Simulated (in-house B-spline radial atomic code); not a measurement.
**Pa II (Pa+): [Xe] 4f14 5d10 5f2 6s2 6p5 7s2 8g1 (an excited or competing configuration)**

All numbers are computed (Dirac-Hartree-Fock, average of configuration; Fermi nucleus of rms radius 5.69952 fm) with a radial B-spline atomic code at the basis-set limit, not measured.

Z_r = [3n² - l(l+1)]/(2<r>); Z_e = n√(-2ε); the last column is Slater's effective charge. Values are occupation-weighted means over j. An effective charge above Z reflects the relativistic contraction of the inner shells.

| shell | electrons | ε (eV) | <r> (bohr) | Z_r | Z_e | Slater |
| --- | --- | --- | --- | --- | --- | --- |
| 1s | 2 | -113430 | 0.01388 | 108.08 | 91.31 | 90.70 |
| 2s | 2 | -21298 | 0.05748 | 104.39 | 79.13 | 86.85 |
| 2p | 6 | -18083 | 0.05337 | 93.68 | 72.91 | 86.85 |
| 3s | 2 | -5452.3 | 0.1495 | 90.33 | 60.06 | 79.75 |
| 3p | 6 | -4530.1 | 0.1527 | 81.88 | 54.74 | 79.75 |
| 3d | 10 | -3577 | 0.1404 | 74.81 | 48.64 | 69.85 |
| 4s | 2 | -1437.3 | 0.3255 | 73.73 | 41.11 | 63.25 |
| 4p | 6 | -1126.8 | 0.3475 | 66.19 | 36.40 | 63.25 |
| 4d | 10 | -767.24 | 0.3632 | 57.82 | 30.04 | 51.85 |
| 4f | 14 | -400.72 | 0.362 | 49.72 | 21.71 | 40.45 |
| 5s | 2 | -344.38 | 0.6869 | 54.59 | 25.16 | 33.35 |
| 5p | 6 | -245.08 | 0.7674 | 47.56 | 21.22 | 33.35 |
| 5d | 10 | -124.67 | 0.9084 | 37.98 | 15.14 | 19.85 |
| 6s | 2 | -72.187 | 1.51 | 35.75 | 13.82 | 11.90 |
| 6p | 5 | -45.35 | 1.807 | 29.33 | 10.95 | 11.90 |
| 5f | 2 | -25.163 | 1.428 | 22.06 | 6.80 | 12.65 |
| 7s | 2 | -17.484 | 3.552 | 20.69 | 7.94 | 4.70 |
| 8g | 1 | -0.85322 | 42.79 | 2.01 | 2.00 | - |

The least bound orbital is 8g7/2 at -0.8532 eV, and it is also the most diffuse (<r> = 42.79 bohr). The part-filled 6p shell lies below the filled 7s shell in orbital energy.

Spin-orbit splittings of the orbital energies (j = l + 1/2 above j = l - 1/2 when positive): 2p 3630 eV, 3p 842.6 eV, 3d 170.6 eV, 4p 221.2 eV, 4d 41.11 eV, 4f 10.46 eV, 5p 51.22 eV, 5d 7.728 eV, 6p 9.327 eV, 5f 0.6327 eV, 8g -2.064e-05 eV.

For the 1s electron the small component carries 12.4 % of the norm, the zero-frequency Breit interaction raises the level by 491.7 eV, self-energy by 334.9 eV, and vacuum polarisation lowers it by 82.2 eV.

The calculation behind this took 8.6 s of wall time on one thread (processor not recorded).
